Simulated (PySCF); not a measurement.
## The 1-electron isoelectronic series, non-relativistic

Calculated with PySCF 2.14 from differences of total energies of unrestricted determinants, without spin-orbit coupling. Each ion has its own even-tempered basis scaled to its charge (13s6p3d3f for the first); frozen: nothing. Ionisation energies in eV.

| ion | configuration | UHF | NIST (with spin-orbit, Breit and QED) |
| --- | --- | --- | --- |
| Co²⁶⁺ | 1s1 (2S) | 9918.5 | 10012.1 (t) |
| Fr⁸⁶⁺ | 1s1 (2S) | 102981.2 | 115857.5 ± 0.7 (t) |
| Cf⁹⁷⁺ | 1s1 (2S) | 130668.7 | 153124 ± 5 (t) |

Question: Interpolate the row of Th⁸⁹⁺.

Answer: configuration 1s1 (2S); UHF 110205.8; NIST (with spin-orbit, Breit and QED) 125250.3 ± 0.7 (t).

Each ion has its own basis, which adds noise of up to about 0.1 % along the series.

NIST values marked (s) are semi-empirical, (t) theoretical. Open shells are high-spin determinants of the terms that Hund's rules give.

All relativistic terms are absent from the calculated values; where these lie close to NIST, scalar and spin-orbit shifts of opposite sign can cancel.
